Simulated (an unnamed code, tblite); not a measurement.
Removing an electron: GaMe2(CCH) (C4H7Ga). The state is a singlet with charge 0. Geometry: PBE0-D4/def2-SVP. The unnamed code, gas phase; energy differences of separate SCF runs; the oxidised species was run as a doublet alone.

```xyz
12

Ga    0.020   -0.005   -0.058
C     0.460    1.675   -0.972
H    -0.235    1.843   -1.810
H     1.474    1.630   -1.402
H     0.401    2.538   -0.293
C     0.163   -1.775   -0.894
H     1.218   -2.001   -1.119
H    -0.380   -1.799   -1.853
H    -0.231   -2.568   -0.243
C    -0.591    0.091    1.771
C    -0.979    0.157    2.927
H    -1.320    0.215    3.946
```

The xTB rows come from tblite. Correlated methods freeze 13 core orbitals; core or outer-core shells of Ga are correlated, in sets that lack core-valence functions.

```tsv
level	−HOMO (eV)	vertical IE (eV)	−LUMO (eV)	HOMO–LUMO gap (eV)
GFN1-xTB	11.06	13.79	6.06	5.00
GFN2-xTB	10.52	13.36	5.56	4.96
PBE-D4/def2-TZVP	6.28	9.00	2.06	4.22
PBE0-D4/def2-TZVP	7.46	9.32	1.23	6.22
B2PLYP/def2-TZVP	–	9.46	–	–
```

 Raw xTB energy differences between charge states are shifted by several eV; the methods need an empirical correction for them.
